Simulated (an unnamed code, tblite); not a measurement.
Cost and result up the ladder for W(NCH)(CO)5 (C₆HNO₅W) (14 atoms). Total charge 0; singlet. Geometry: r2SCAN-D4/def2-SVP.

```xyz
14

W    -0.0314   -0.1043   -0.3000
N     0.1806    0.5994    1.7282
C     0.2944    0.9784    2.8202
H     0.4000    1.3307    3.8343
C    -0.2289   -0.7615   -2.1973
O    -0.3418   -1.1380   -3.2845
C    -1.1356   -1.7224    0.3630
O    -1.7526   -2.6310    0.7096
C     1.0704    1.5060   -0.9858
O     1.6815    2.3946   -1.3900
C     1.7050   -1.2114   -0.1094
O     2.6692   -1.8355   -0.0252
C    -1.7703    0.9953   -0.5117
O    -2.7406    1.5998   -0.6514
```

The unnamed code on 6 threads of Intel Xeon 6975P-C on a shared host; xTB runs through tblite. Times are rough, summed over both states, and most runs start from the orbitals of an earlier one. PBE0-D4/def2-TZVP serves as the yardstick here, not as an exact answer. Differences are given only for rows in sets of like size (and for xTB, whose basis is part of the method), since another set adds its own error. The other state is a triplet at its own geometry.

In the def2 sets W takes a core potential; there is no spin–orbit coupling. The xTB rows come from tblite. Correlated methods freeze 12 core orbitals; core or outer-core shells of W are correlated, in sets that lack core-valence functions. The rows differ in basis, and correlated rows in double-zeta sets carry the largest basis error.

Second-order perturbation terms are unreliable where d shells bring near-degenerate states, and here MP2/def2-SVP lies more than 0.4 eV from the median of the functionals without such a term.

Correlated methods converge slowly with the basis, most of all in double-zeta sets.

xTB has no spin-polarisation term.

```json
{"level": "GFN1-xTB", "functions": "59"}
{"level": "GFN2-xTB", "functions": "58"}
{"level": "LDA (SPW92)/def2-TZVP", "functions": "418", "wall time": "5.5 s"}
{"level": "MP2/def2-SVP", "functions": "205", "wall time": "8.1 s"}
{"level": "PBE-D4/def2-TZVP", "functions": "418", "wall time": "8.9 s"}
{"level": "r2SCAN-D4/def2-TZVP", "functions": "418", "wall time": "16 s"}
{"level": "PBE0-D4/def2-TZVP", "functions": "418", "wall time": "26 s"}
{"level": "r2SCANh-D4/def2-TZVP (with forces)", "functions": "418", "wall time": "36 s"}
```

**Question.** Estimate what each level gives for the triplet − singlet (eV).

**Answer.** 
```csv
level,triplet − singlet (eV),difference from PBE0-D4/def2-TZVP (eV),remarks
GFN1-xTB,3.16,0.45,–
GFN2-xTB,2.60,-0.11,–
LDA (SPW92)/def2-TZVP,2.96,0.24,–
MP2/def2-SVP,3.52,–,test for broken spin undecided (singlet)
PBE-D4/def2-TZVP,2.70,-0.02,–
r2SCAN-D4/def2-TZVP,2.65,-0.07,–
PBE0-D4/def2-TZVP,2.72,0.00,–
r2SCANh-D4/def2-TZVP (with forces),2.65,-0.06,–
```
